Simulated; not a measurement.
Start from `[SeH]C1=NC1` and change one atom or group to get `[SiH3]C1=NC1`.

PBE0-D4/def2-TZVP geometries, multiplicity 1. Each molecule was computed in one conformer, which needn't be the lowest.

Scalar relativity is left out up to krypton.

```tsv
property	`[SeH]C1=NC1`
HOMO energy (ωB97M-V/def2-TZVPP) / eV	-9.46
LUMO energy (ωB97M-V/def2-TZVPP) / eV	1.40
size of the dipole moment (ωB97M-V/def2-TZVPP) / D	2.78
HOMO energy (PBE/def2-TZVPP) / eV	-6.22
size of the dipole moment (B3LYP/def2-TZVPP) / D	2.77
HOMO energy (PBE0/def2-TZVPP) / eV	-7.34
```

Question: Give the same properties after the change, and the shifts. (An estimate is asked.)

Answer: Computed: 
```
                                          property  `[SiH3]C1=NC1`  shift
             HOMO energy (ωB97M-V/def2-TZVPP) / eV           -9.93  -0.47
             LUMO energy (ωB97M-V/def2-TZVPP) / eV            1.10  -0.30
size of the dipole moment (ωB97M-V/def2-TZVPP) / D            2.13  -0.65
                 HOMO energy (PBE/def2-TZVPP) / eV           -6.36  -0.14
  size of the dipole moment (B3LYP/def2-TZVPP) / D            2.12  -0.65
                HOMO energy (PBE0/def2-TZVPP) / eV           -7.66  -0.32
```

With PBE0 the HOMO falls by 0.32 eV and the LUMO falls by 0.57 eV, so the gap narrows by about 0.25 eV. PBE moves the HOMO by -0.14 eV and ωB97M-V by -0.47 eV. The zero-point energy changes by 43.8 kJ/mol with +6 modes. Dipoles are sizes alone; their direction can turn.

B3LYP here is the variant with VWN-RPA as its local correlation; programs differ in this.

Spin–orbit coupling is left out; it splits and shifts lone-pair levels of the heavy atoms by tenths of an eV.

Positive LUMOs are unbound, so they and the gaps depend on the basis.

Wall times of runs on species here (7 to 9 atoms): PBE0-D4/def2-TZVPP single point (2 runs), 1.7 to 3.3 s each; B97M-V/def2-TZVPP single point (2 runs), 4.2 to 11 s each; wB97M-V/def2-TZVPP single point (2 runs), 6 to 11 s each; PBE0-D4/def2-TZVP relaxation (2 runs), 11 to 25 s each; PBE0-D4/def2-TZVP vibrational analysis (2 runs), 68 s to 1.9 min each. They ran on 2 threads of Arm Neoverse V1 or Intel Xeon 6975P-C. The hosts were shared, so the times are rough. The program was a development build.
